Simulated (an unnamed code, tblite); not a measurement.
Removing and adding an electron: CdMe(CCH) (C3H4Cd). Charge 0, multiplicity 1. Geometry: PBE0-D4/def2-SVP. The unnamed code, gas phase; energy differences of separate SCF runs; the oxidised species was run as a doublet alone; the reduced species was run as a doublet alone.

```xyz
8

Cd   -0.0083    0.0060   -0.0127
C    -1.0259    0.9609   -1.5758
H    -0.3189    1.3165   -2.3402
H    -1.5906    1.8272   -1.2002
H    -1.7348    0.2709   -2.0575
C     0.9890   -0.9282    1.5194
C     1.5831   -1.4825    2.4317
H     2.1064   -1.9709    3.2353
```

In the def2 sets Cd takes a core potential; there is no spin–orbit coupling. The xTB rows come from tblite. HOMO above LUMO, or a gap near zero within one spin, warns that the state may not be the lowest or that an electron is smeared out.

| level | −HOMO (eV) | vertical IE (eV) | −LUMO (eV) | vertical EA (eV) | HOMO–LUMO gap (eV) | IE − EA (eV) | remarks |
| --- | --- | --- | --- | --- | --- | --- | --- |
| GFN1-xTB | 10.52 | 13.37 | 5.16 | 2.76 | 5.36 | 10.60 | – |
| GFN2-xTB | 9.59 | 12.88 | 4.53 | 1.21 | 5.06 | 11.68 | – |
| PBE-D4/def2-TZVP | 6.48 | 9.53 | 1.31 | – | 5.18 | – | gap within one spin near zero (+1 doublet) |
| PBE-D4/def2-TZVPD | 6.50 | – | 1.33 | -0.72 | 5.17 | – | HOMO above zero (-1 doublet), gap within one spin near zero (-1 doublet) |
| r2SCAN-D4/def2-TZVP | 6.69 | 9.55 | 1.03 | – | 5.66 | – | gap within one spin near zero (+1 doublet) |
| r2SCAN-D4/def2-TZVPD | 6.70 | – | 1.04 | -0.71 | 5.66 | – | HOMO above zero (-1 doublet) |
| PBE0-D4/def2-TZVP | 7.65 | 9.75 | 0.56 | – | 7.08 | – | – |
| PBE0-D4/def2-TZVPD | 7.66 | – | 0.58 | -0.79 | 7.08 | – | HOMO above zero (-1 doublet) |

   A HOMO above zero means that the electron is unbound at that level or that self-interaction error raises the level; the energy of removing that electron tells which. Raw xTB energy differences between charge states are shifted by several eV; the methods need an empirical correction for them. A negative affinity means that the extra electron isn't bound; its size then hangs on the basis.

Time and hardware: timed runs behind this (inputs of 8 atoms), on AMD EPYC 7B13. For example: PBE-D4/def2-TZVP single point in the unnamed code (2 runs), 0.95 to 15 s each on 4 threads; PBE-D4/def2-TZVPD single point in the unnamed code (2 runs), 1.5 to 20 s each on 4 threads; r2SCAN-D4/def2-TZVP single point in the unnamed code (2 runs), 1.7 to 29 s each on 4 threads. The times give a sense of scale, and aren't a controlled comparison. The hosts were shared, and the unnamed code was a development build.
